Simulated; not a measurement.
`[OH][Al]([F])[TeH]` and `C[CH2][Al]([OH])[F]` differ in one atom or group.

PBE0-D4/def2-TZVP geometries, multiplicity 1. Each molecule was computed in one conformer, which needn't be the lowest.

Elements past krypton have def2 core potentials.

```
                                                                                  property  `[OH][Al]([F])[TeH]`
                                                       HOMO energy (B3LYP/def2-TZVPP) / eV                 -6.81
                                          size of the dipole moment (B3LYP/def2-TZVPP) / D                  2.52
                                        size of the dipole moment (ωB97M-V/def2-TZVPP) / D                  2.46
ideal-gas entropy at 298 K and 1 bar (rigid rotor, harmonic PBE0-D4/def2-TZVP) / J/(mol·K)                   348
                                                         LUMO energy (PBE/def2-TZVPP) / eV                 -1.82
                                                        HOMO energy (PBE0/def2-TZVPP) / eV                 -7.04
```

What does the change do to each property? (Best estimate.)

The program gave:
| property | `C[CH2][Al]([OH])[F]` | shift |
| --- | --- | --- |
| HOMO energy (B3LYP/def2-TZVPP) / eV | -7.95 | -1.14 |
| size of the dipole moment (B3LYP/def2-TZVPP) / D | 0.68 | -1.84 |
| size of the dipole moment (ωB97M-V/def2-TZVPP) / D | 0.64 | -1.82 |
| ideal-gas entropy at 298 K and 1 bar (rigid rotor, harmonic PBE0-D4/def2-TZVP) / J/(mol·K) | 360 | 12 |
| LUMO energy (PBE/def2-TZVPP) / eV | -1.09 | 0.73 |
| HOMO energy (PBE0/def2-TZVPP) / eV | -8.15 | -1.11 |

With PBE0 the HOMO falls by 1.11 eV and the LUMO rises by 0.76 eV, so the gap widens by about 1.87 eV. PBE moves the HOMO by -0.85 eV and ωB97M-V by -1.32 eV. The zero-point energy changes by 151.2 kJ/mol with +15 modes. Dipoles are sizes alone; their direction can turn. Modes under 60 cm⁻¹, often nearly free rotors, make the harmonic entropy too high.

B3LYP here is the variant with VWN-RPA as its local correlation; programs differ in this.

Spin–orbit coupling is left out; it splits and shifts lone-pair levels of the heavy atoms by tenths of an eV.

Positive LUMOs are unbound, so they and the gaps depend on the basis.

Wall times of runs on species here (6 to 11 atoms): PBE0-D4/def2-TZVPP single point (2 runs), 2 to 3 s each; B97M-V/def2-TZVPP single point (2 runs), 7 to 9 s each; wB97M-V/def2-TZVPP single point (2 runs), 8.5 to 12 s each; PBE0-D4/def2-TZVP relaxation (2 runs), 32 to 34 s each; PBE0-D4/def2-TZVP vibrational analysis (2 runs), 97 s to 1.8 min each. They ran on 2 to 4 threads of Arm Neoverse V1 or Arm Neoverse V2. The hosts were shared, so the times are rough. The program was a development build.
